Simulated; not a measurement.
Values are calculated unless marked as measured or tabulated.
All-electron atom: Hs LXV in [Kr] 4d8. Code: a radial shooting solver on a logarithmic mesh with Libxc functionals. Model: scalar-relativistic Kohn-Sham, r2SCAN, spin-polarised, spherical densities, finite nucleus; open shells are filled with parallel spins first (spin-orbit coupling, left out, can overturn this in heavy ions); meta-GGA in the generalised Kohn-Sham scheme; Fermi nuclear charge, rms radius 5.97 fm (estimated from 0.836 A^(1/3) + 0.57 fm).

Unscreened Slater integrals over Kohn-Sham orbitals (eV). They are taken over the spin-up orbitals.

integral,value
"F0(4d,4d)",97.472
"F2(4d,4d)",49.414
"F4(4d,4d)",33.711
"F0(4d,4p)",97.287
"F2(4d,4p)",49.478
"G1(4d,4p)",61.465
"G3(4d,4p)",39.425
"F0(4d,4s)",101.02
"G2(4d,4s)",49.844
"F0(4p,4p)",97.427
"F2(4p,4p)",50.330
"F0(4p,4s)",101.06
"G1(4p,4s)",65.927
"F0(4s,4s)",105.39

Derived for the open shells (J is the average intra-shell exchange parameter used in DFT+U). 4d: Racah B = F2/49 - 5 F4/441 = 0.6262 eV, C = 35 F4/441 = 2.675 eV, C/B = 4.27, F4/F2 = 0.682, J = (F2 + F4)/14 = 5.938 eV.

The calculation behind this needed 0.16 s of wall time on one thread (processor not recorded).
